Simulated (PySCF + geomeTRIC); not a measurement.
Species: CH₃BO, SMILES `BC=O` (charge 0, multiplicity 1).

### Question
Give a relaxed geometry from TPSSh-D3(BJ)/def2-TZVP in PySCF + geomeTRIC.

### Answer
One answer among several that fit: the end point of this relaxation (other conformers can exist; outside a Z-matrix the atoms follow the SMILES, hydrogens last).
Z-matrix (Å, degrees):
```
B
H 1 1.1893
H 1 1.1893 2 123.27
C 1 1.5305 2 118.25 3 -175.33
O 4 1.2360 1 87.28 2 87.84
H 4 1.0992 5 122.37 1 179.85
```
